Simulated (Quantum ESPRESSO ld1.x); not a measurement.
The numbers below are computed, except where a source is named.
Q: The neptunium ion Np+, configuration [Rn] 5f4.5 6d1 7s0.5 (fractional occupations, a model configuration). Code: ld1.x of Quantum ESPRESSO 7.5. Model: scalar-relativistic Kohn-Sham, PW91, spin-unpolarised, spherical densities, point nucleus. Some entries of the table are withheld. Estimate them.

orbital,occ.,eigenvalue (hartree),<r^2> (bohr^2)
1s,2,-4382.07,0.0002532
2s,2,-822.862,0.003780
2p,6,-680.500,0.003405
3s,2,-208.620,0.02422
3p,6,-169.234,0.02611
3d,10,-135.773,0.02176
4s,2,-53.6341,0.1116
4p,6,-40.7828,0.1308
4d,10,-28.0897,0.1425
4f,14,-14.7064,0.1411
5s,2,-12.1051,0.4758
5p,6,-8.11266,(1)
5d,10,(2),0.8450
6s,2,-1.98888,2.328
6p,6,-1.04829,3.636
7s,0.5,-0.32624,16.17
5f,4.5,(3),2.653
6d,1,-0.25864,10.94
7p,0,-0.18627,30.59
6f,0,-0.04057,142.3

A: 
(1) 5p <r^2> (bohr^2): 0.6072
(2) 5d eigenvalue (hartree): -3.97387
(3) 5f eigenvalue (hartree): -0.30568

Timing: the calculation behind this needed 1.3 s on one thread (processor not recorded).
